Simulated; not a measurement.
C$_{13}$H$_{17}$FTi, SMILES `C[C@@]12[C@H]3[C@H]4[C@H]5[C@@H]1[Ti]45321678([CH3])([F])[C@@H]2[C@H]1[C@H]6[C@@]7(C)[C@@H]28`, relaxed with RKS PBE0-D4/def2-TZVP from a GFN2-xTB geometry. The force threshold is 0.005 eV/Å; the program also tests the step.

Charge 0, multiplicity 1.

Start:

```xyz
32

C     2.998    0.585    1.480
C     1.742   -0.226    1.578
C     1.496   -1.464    0.953
C     0.242   -1.945    1.389
C    -0.313   -0.987    2.255
C     0.620    0.077    2.374
Ti   -0.210    0.043    0.162
C    -1.874    1.068    0.949
F     0.607    1.577   -0.065
C    -1.362   -1.546   -1.189
C    -0.011   -1.611   -1.571
C     0.358   -0.359   -2.104
C    -0.781    0.475   -2.104
C    -0.871    1.850   -2.693
C    -1.842   -0.259   -1.524
H     3.575    0.497    2.403
H     2.764    1.639    1.326
H     3.617    0.238    0.653
H     2.218   -2.013    0.363
H    -0.159   -2.933    1.197
H    -1.202   -1.117    2.859
H     0.540    0.924    3.044
H    -1.614    1.583    1.879
H    -2.202    1.840    0.245
H    -2.724    0.407    1.154
H    -1.973   -2.376   -0.854
H     0.603   -2.502   -1.570
H     1.316   -0.112   -2.546
H    -1.755    2.369   -2.323
H     0.012    2.436   -2.435
H    -0.937    1.789   -3.782
H    -2.878    0.052   -1.501
```

Question: How much energy does the relaxation release, and in how many steps? (An estimate is asked.)

Answer: The calculation gave: 0.36 eV, in 16 steps, 2 of them rejected.

Question: Which bonds change most? (An estimate is asked.)

Answer: Computed: Ti7–F9 from 1.753 to 1.823 Å; Ti7–C8 from 2.107 to 2.156 Å; C5–Ti7 from 2.335 to 2.382 Å; C6–Ti7 from 2.363 to 2.409 Å.

Question: Give the relaxed structure. (Estimate.)

Answer: Computed: 
```xyz
32

C     2.989    0.579    1.488
C     1.761   -0.248    1.637
C     1.493   -1.476    0.997
C     0.222   -1.939    1.421
C    -0.317   -0.972    2.280
C     0.628    0.074    2.402
Ti   -0.128    0.004    0.115
C    -1.865    0.986    0.931
F     0.783    1.558   -0.166
C    -1.358   -1.549   -1.193
C    -0.017   -1.621   -1.619
C     0.320   -0.384   -2.197
C    -0.814    0.458   -2.159
C    -0.887    1.859   -2.655
C    -1.844   -0.269   -1.532
H     3.577    0.558    2.410
H     2.731    1.616    1.268
H     3.619    0.207    0.679
H     2.171   -1.991    0.332
H    -0.249   -2.863    1.125
H    -1.286   -1.008    2.753
H     0.488    0.990    2.955
H    -1.592    1.476    1.868
H    -2.168    1.756    0.217
H    -2.719    0.330    1.118
H    -1.918   -2.328   -0.699
H     0.640   -2.469   -1.508
H     1.296   -0.102   -2.566
H    -1.807    2.344   -2.328
H    -0.043    2.443   -2.283
H    -0.866    1.885   -3.748
H    -2.841    0.096   -1.344
```

Wall time of a run on this molecule (32 atoms): PBE0-D4/def2-TZVP relaxation, 66 s. It ran on one NVIDIA H100 GPU, with 11 threads of AMD EPYC 7R13. The host was shared, and the program was a development build.
